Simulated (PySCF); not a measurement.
Isomers of C4H3ClNP.

All values: PBE0/pcSseg-1 (PySCF) at GFN2-xTB geometries, gas phase, one conformer each.

Question: Rank by the highest Hirshfeld charge on any atom, lowest value first.
A. `ClC1=NC=CP=C1`
B. `Clc1ncccp1`
C. `ClC1=PC=CN=C1`

Answer: B (+0.098 e), C (+0.133 e), A (+0.153 e).

All values together:

```csv
SMILES,μ (D),HOMO (eV),LUMO (eV),lowest IAO charge (e),highest IAO charge (e),lowest Hirshfeld charge (e),highest Hirshfeld charge (e)
Clc1ncccp1,3.41,-7.47,-2.26,-0.347 (C),+0.364 (P),-0.152 (N),+0.098 (P)
Clc1ccncp1,1.04,-7.45,-2.23,-0.251 (N),+0.352 (P),-0.151 (N),+0.093 (P)
Clc1ccpcn1,2.11,-7.50,-2.16,-0.341 (C),+0.341 (P),-0.152 (N),+0.098 (P)
Clc1cpccn1,2.30,-7.96,-2.44,-0.418 (C),+0.453 (P),-0.158 (N),+0.153 (P)
Clc1cnccp1,1.54,-7.75,-2.46,-0.406 (C),+0.441 (P),-0.147 (N),+0.133 (P)
```

Run times: 5 timed runs behind this (PBE0/pcSseg-1 NMR shielding; inputs of 10 atoms) took 14 to 50 s of wall time each (median 27 s), on one thread of Arm Neoverse V1 (where recorded). Some hosts were shared with other jobs.
